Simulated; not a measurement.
System: MoO (charge 0, quintet). SMILES: [O]=[Mo]
Geometry: optimised at B3LYP-D3(BJ)/def2-TZVP.

Property: vertical ionisation energy (to the quartet state of charge +1; each state is the SCF solution reached for its spin; the UHF <S^2> is 4.65 for the quartet (pure: 3.75) and 6.52 for the quintet (pure: 6.00); for the quartet the Hartree-Fock reference is unstable and T1 is 0.094; for the quintet T1 is 0.081), in eV. Correlated levels leave the core frozen; radicals and triplets are spin-unrestricted; no spin-orbit term is included. Frozen are the shells of the preceding noble gas and the d and f shells that filled before the atom's block. Elements after Kr use the def2 effective core potentials (scalar-relativistic). 

| level | program | vertical ionisation energy (eV) |
|---|---|---|
| RI-HF/def2-TZVPPD | unnamed code | 7.11 |
| RI-HF/def2-QZVPPD | unnamed code | 7.12 |
| SVWN5/def2-TZVPD | unnamed code | 7.72 |
| PBE/def2-TZVPD | unnamed code | 7.55 |
| B3LYP/def2-TZVPD | unnamed code | 7.69 |
| CAM-B3LYP/def2-TZVPD | unnamed code | 7.72 |
| wB97X-V/def2-TZVPD | unnamed code | 7.55 |
| B2PLYP/def2-TZVPD | unnamed code | 7.45 |
| RI-MP2/def2-TZVPPD | unnamed code | 7.72 |
| RI-MP2/def2-QZVPPD | unnamed code | 7.79 |
| CCSD/def2-TZVPPD | unnamed code | 7.41 |
| CCSD/def2-QZVPPD | unnamed code | 7.47 |
| CCSD(T)/def2-SVPD | unnamed code | 7.29 |
| CCSD(T)/def2-QZVPPD | unnamed code | 7.45 |
